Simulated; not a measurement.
Reaction (formal exchange of groups at a Ge–S bond): `[SiH3][GeH2][SH]` + `C=C` → `C=[CH][GeH2][SiH3]` + H₂S

Calculated with an electronic-structure code (gas phase, PBE0-D4/def2-TZVP geometries, no zero-point term in ΔE). CCSD(T)/CBS adds triple-zeta CCSD(T) − MP2 to the extrapolated MP2 energy (def2 sets, frozen cores). This one scheme is used for every species. Functionals use def2-TZVPP. B3LYP here is the variant with VWN-RPA as its local correlation; programs differ in this. For Ge outer-core shells are correlated without core-valence functions, which leaves a few kJ/mol of doubt a bond. Scalar relativity is left out up to krypton. One conformer a species, not always the lowest.

Task: Is it downhill or uphill in electronic energy at CCSD(T)/CBS, and by how much? (Estimate.)

Result: the program gave: Uphill: ΔE = +55.2 kJ/mol.

Task: What do these levels give: r2SCAN-D4, ωB97X-V, r2SCAN, PBE0, B3LYP, MP2/def2-TZVPP, CCSD/def2-TZVPP, CCSD(T)/def2-TZVPP, HF/def2-QZVPP, SCS-MP2/def2-QZVPP, HF/CBS(def2), MP2/CBS(def2)? (Estimate.)

Result: the program gave: r2SCAN-D4 59.5, ωB97X-V 57.6, r2SCAN 60.2, PBE0 60.9, B3LYP 61.3, MP2/def2-TZVPP 54.0, CCSD/def2-TZVPP 53.9, CCSD(T)/def2-TZVPP 52.9, HF/def2-QZVPP 66.4, SCS-MP2/def2-QZVPP 56.1, HF/CBS(def2) 66.4, MP2/CBS(def2) 56.2 kJ/mol.

Largest T1 diagnostic among the species: 0.012.

In def2-TZVPP, CCSD(T) changes the Hartree–Fock value by −13.1 kJ/mol (the triples alone add −1.0 kJ/mol) and MP2 changes it by −12.1 kJ/mol.

Wall-clock times of runs on species here (3 to 12 atoms): PBE0-D4/def2-TZVPP single point (4 runs), 0.25 to 4.4 s each; wB97X-V/def2-TZVPP single point (4 runs), 0.45 to 12 s each; PBE0-D4/def2-TZVP relaxation (4 runs), 0.6 to 77 s each; CCSD(T)/def2-TZVPP single point (4 runs), 0.3 s to 2.1 min each. They ran on 2 to 4 threads of AMD EPYC 7R13 or Intel Xeon Platinum 8259CL (where recorded). Some hosts were shared, and the program was a development build.
